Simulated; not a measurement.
Results of a calculation; reference values are marked as such.
Q: Species: U14+. Configuration: [Xe] 4f14 5d10 (the NIST ground configuration). Code: a radial shooting solver on a logarithmic mesh with Libxc functionals. Model: scalar-relativistic Kohn-Sham, LDA (Slater exchange, VWN5 correlation), spin-polarised, spherical densities, finite nucleus; Fermi nuclear charge, rms radius 5.8571 fm. Some entries of the table are withheld. Estimate them.

orbital,occ.,eigenvalue (hartree),<r> (bohr)
1s,2,(1),(2)
2s,2,-804.5687,0.05736
2p,6,(3),0.05341
3s,2,(4),0.1480
3p,6,(5),0.1521
3d,10,-139.8298,0.1384
4s,2,-59.56492,0.3203
4p,6,-47.39373,0.3448
4d,10,-35.10150,0.3576
4f,14,-22.07410,0.3533
5s,2,-19.54940,(6)
5p,6,-15.69933,0.7378
5d,10,-11.57952,0.8421

A: 
(1) 1s eigenvalue (hartree): -4265.366
(2) 1s <r> (bohr): 0.01367
(3) 2p eigenvalue (hartree): -670.6909
(4) 3s eigenvalue (hartree): -209.4657
(5) 3p eigenvalue (hartree): -172.2765
(6) 5s <r> (bohr): 0.6608

Cost: the calculation behind this took 0.28 s of wall time on one thread (processor not recorded).
